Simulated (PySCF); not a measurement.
# AtI at PBE0

Computed with PBE0; At cc-pVDZ-PP with ECP60, I cc-pVDZ-PP with ECP28; scalar-relativistic core potentials (PySCF 2.14).

For AtI, the state is ¹Σ⁺ (singlet), closed shell and the bond length is 2.784 Å. The harmonic wavenumber is 189 cm⁻¹. The force constant is 1.66 mdyn/Å. The rotational constant Be is 0.02750 cm⁻¹, the anharmonicity ωexe is 0.350 cm⁻¹ and the vibration–rotation constant αe is 6.41e-05 cm⁻¹. The well depth De to At + I is 1.78 eV, the dissociation energy D0 is 1.76 eV and the HOMO–LUMO gap is 3.27 eV. The bond order (Mayer) is 1.05. The dipole moment (positive dipole means At(−)I(+)) is -0.71 D.

These are scalar-relativistic numbers at best; spin–orbit coupling would shift them, the dissociation energy most.
